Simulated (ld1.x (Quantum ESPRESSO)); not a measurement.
Values are calculated unless marked as measured or tabulated.
Pseudopotentials across the periodic table

Generated with ld1.x 7.5 (TM, RRKJ, ultrasoft, PAW), atompaw 4.2 or ONCVPSP 4.0.1. The cutoff is in Ry: for ld1.x and atompaw files where the sum of valence levels is converged to 10 mRy in a Bessel basis, for ONCV files where the hardest occupied wave has 1 mHa per electron of residual kinetic energy. The error is the largest all-electron minus pseudo excitation energy over each file’s own test configurations (ionisations up to +4, promotions, holes and added fractions of an electron), all of which were solved. The labels leave out finer settings (local radius, basis sizes, second energies), which also bear on the numbers. Spin-polarised tests are not counted. The rows are a selection from randomly drawn settings: files with unsolved tests, undetermined cutoffs or missed reference levels are left out.

A true bound ghost makes a file unfit for plane-wave use even where its test errors are small: the radial tests pick states by their node count and pass the ghost by.

```tsv
element	potential	cutoff (Ry)	largest error (meV)	bound ghosts
O	TM, LDA (PZ), scalar-relativistic, rc 0.65/1.60/1.40 (spd), local p, core correction no, reference 2s2 2p2	160	+1420	none
Ge	TM semilocal, PBEsol, scalar-relativistic, rc 1.70/2.15 (sp), local s, core correction no, reference 4s1 4p3	18	-33	none
Se	TM, PW91, scalar-relativistic, rc 1.30/1.80/1.70 (spd), local p, core correction yes, reference 4s2 4p4	40	-189	d
In	TM, PW91, fully relativistic, rc 1.75/2.10 (sp), local s, core correction yes, reference 5s1 5p0	21	-189	none
Po	TM, Wu–Cohen, scalar-relativistic, rc 1.85/1.95 (sp), local p, core correction no, reference 6s2 6p4	30	+62	none
Po	TM, PBEsol, scalar-relativistic, rc 1.95/2.50/2.20 (spd), local smoothed, core correction yes, reference 6s1.5 6p4.5	30	-402	s
```

Q: Fill in the row for Ti: TM semilocal, PBEsol, scalar-relativistic, rc 2.35/2.90/2.25 (spd), local s, core correction yes, reference 3d2 4s0 4p0.

A: cutoff 45 Ry, largest error -216 meV, bound ghosts: none.

Q: Fill in the row for Hf: TM, Wu–Cohen, scalar-relativistic, rc 2.35/3.75/2.35/4.10 (spdf), local smoothed, core correction yes, reference 5d2 6s1.75 6p0.25.

A: cutoff 21 Ry, largest error -88 meV, bound ghosts: none.

Q: Fill in the row for N: PAW, Wu–Cohen, scalar-relativistic, rc 1.10/1.35/1.30 (spd), local smoothed, core correction yes, reference 2s2 2p3.

A: cutoff 35 Ry, largest error -10 meV, bound ghosts: none.

Cost: 9 timed runs behind this took 1.1 to 3.7 s of wall time each (median 2.2 s), on one thread (processor not recorded).
